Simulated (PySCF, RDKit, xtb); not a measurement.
Positional isomers: styrene silyl+mercapto. Gas-phase values, no solvent. One relaxed conformer stands for each flexible species; it need not be the lowest. Strings in code marks are SMILES.

Quantity: electronic energy of isomers of C8H10SSi relative to `C=C(S)c1cccc([SiH3])c1` (C–C–S–H torsion 11°, S–C–C–C torsion 39°), in eV. Force-field values (RDKit) are differences of steric energies, which aren't made for comparing isomers with other bonds.

Level 1: B3LYP/3-21G // B3LYP-D3(BJ)/def2-SVP (PySCF)
Level 2: PBE/6-31G* // B3LYP-D3(BJ)/def2-SVP (PySCF)
Level 3: GFN2-xTB (xtb)
Level 4: UFF, relaxed from the DFT geometry (RDKit)

| species | level 1 | level 2 | level 3 | level 4 |
|---|---|---|---|---|
| `C=Cc1ccc([SiH3])c(S)c1` (C–C–C–C torsion 1°, C–C–S–H torsion -147°) | -0.019 | -0.018 | -0.055 | 0.012 |
| `C=Cc1ccc(S)c([SiH3])c1` (C–C–C–C torsion 0°, C–C–S–H torsion -24°) | -0.011 | -0.030 | -0.060 | 0.013 |
| `C=Cc1cc([SiH3])ccc1S` (C–C–C–C torsion 34°, C–C–S–H torsion 38°) | 0.001 | 0.018 | 0.044 | 0.013 |
| `C=C(S)c1ccccc1[SiH3]` (C–C–S–H torsion 8°, S–C–C–C torsion 60°) | 0.030 | 0.043 | 0.020 | 0.174 |
| `C=Cc1c([SiH3])cccc1S` (C–C–C–C torsion -133°, C–C–S–H torsion 16°) | 0.121 | 0.130 | 0.069 | 0.222 |
| `C=Cc1cc(S)ccc1[SiH3]` (C–C–C–C torsion -23°, C–C–S–H torsion 2°) | 0.036 | 0.003 | -0.017 | 0.058 |
| `C=Cc1ccc([SiH3])cc1S` (C–C–C–C torsion 32°, C–C–S–H torsion 44°) | -0.010 | 0.020 | 0.043 | 0.013 |
| `C=C([SiH3])c1ccccc1S` (Si–C–C–C torsion -98°, C–C–S–H torsion 22°) | 0.048 | 0.097 | 0.020 | 0.152 |
